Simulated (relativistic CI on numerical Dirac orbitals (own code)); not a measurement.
Calculated at this level of theory: Dirac-Coulomb-Breit CI, separate exchange-only KLI orbitals for each configuration, model QED, unscaled Slater integrals (own radial code, finite nucleus).

CI space (outside the closed core [Kr] 4d10 4f14 5p6 5d10): 5s2.5f8.6s2, 5s2.5f10, 5s2.5f9.6s, 5s2.5f8.6s.6p, 5s2.5f6.6s2.6p2, 5s2.5f7.6s2.7s, 5s.5f9.6s2, 5f10.6s2. The list is cut by size and lacks configurations that can hold low levels.

At this charge transitions that keep the count of f electrons are usually good to a few per cent. Terms inside the open d or f shell come out 10 to 20 % too wide with unscaled integrals. Levels that differ in their count of f electrons can be misplaced by several ten thousand cm⁻¹, since the correlation energy of f electrons is missing or only estimated; rates across such gaps can be off by orders of magnitude.

Outline of the computed level scheme of Ts XXX. Lowest level of each configuration: 5s2.5f8.6s2 5G_6 at 0.0000 eV; 5s2.5f9.6s 7H°_8 at 17.2445 eV.

Some strong electric-dipole decays among the lowest 45 levels: 5s2.5f9.6s 5F°_5 → 5s2.5f8.6s2 3F_4 (1.1e+06 s⁻¹); 5s2.5f9.6s 5G°_6 → 5s2.5f8.6s2 7F_5 (1.7e+05 s⁻¹); 5s2.5f9.6s 5G°_6 → 5s2.5f8.6s2 5G_6 (6.5e+04 s⁻¹); 5s2.5f9.6s 5G°_6 → 5s2.5f8.6s2 7F_6 (2.3e+04 s⁻¹); 5s2.5f9.6s 5F°_5 → 5s2.5f8.6s2 7F_5 (5.6e+03 s⁻¹); 5s2.5f9.6s 5F°_5 → 5s2.5f8.6s2 5G_6 (3.4e+03 s⁻¹).

LS names give the leading component of a level, which can be under half, so a name can repeat, a term be missing and a line seem to break the LS rules.

Cost: the run behind this took 44 s of wall time on one thread (processor not recorded).
